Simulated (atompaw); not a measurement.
**Plane-wave convergence, PAW (atompaw) potential for Se**

selenium, PAW, made with atompaw 4.2.0.5 (PBE, scalar-relativistic). Core [Ar] 3d10, reference 4s2 4p1 (charge +3). Waves: 4s (bound): rc 1.40 bohr; 4s channel at -3.05 Ry: rc 1.40 bohr; 4p (bound): rc 1.65 bohr; 4p channel at -0.75 Ry: rc 1.65 bohr. Local part: bessel scheme, radius 1.40 bohr. Core correction: smooth core density matched at 1.20 bohr. Augmentation charge: sinc compensation charge, radius 1.25 bohr; PAW radius 1.65 bohr; waves and projectors: custom polynom2 7 10 vanderbiltortho.

The pseudo-atom Hamiltonian at the reference potential is diagonalised in spherical Bessel functions j_l(qr) that vanish at 20 bohr, with q² up to the cutoff. All-electron valence levels (Ry): 4s -3.6251, 4p -2.6764.

Task: How do the lowest levels (Ry) of each channel move with the cutoff, and are there ghosts?

Result:

| cutoff (Ry) | s #1 | p #1 | d #1 | d #2 | f #1 | Σ f·Δε (mRy) |
| --- | --- | --- | --- | --- | --- | --- |
| 8 | -3.5255 | -2.6657 | -1.5553 | -0.7121 | -0.6855 | 210.1 |
| 12 | -3.5847 | -2.6760 | -1.6220 | -0.7376 | -0.6902 | 81.2 |
| 15 | -3.6052 | -2.6761 | -1.6373 | -0.7438 | -0.6915 | 40.1 |
| 21 | -3.6238 | -2.6763 | -1.6504 | -0.7494 | -0.6921 | 2.8 |
| 25 | -3.6247 | -2.6764 | -1.6515 | -0.7499 | -0.6921 | 0.8 |
| 35 | -3.6249 | -2.6764 | -1.6520 | -0.7501 | -0.6922 | 0.4 |
| 400 | -3.6251 | -2.6764 | -1.6520 | -0.7501 | -0.6922 | 0.0 |

Result: no extra level below or beside the all-electron valence levels (s, p, d, f tested); 10 mRy is reached at 18 Ry and 1 mRy at 25 Ry.

Timing: the atompaw run behind this needed 2.1 s (wall time) on one thread (processor not recorded).
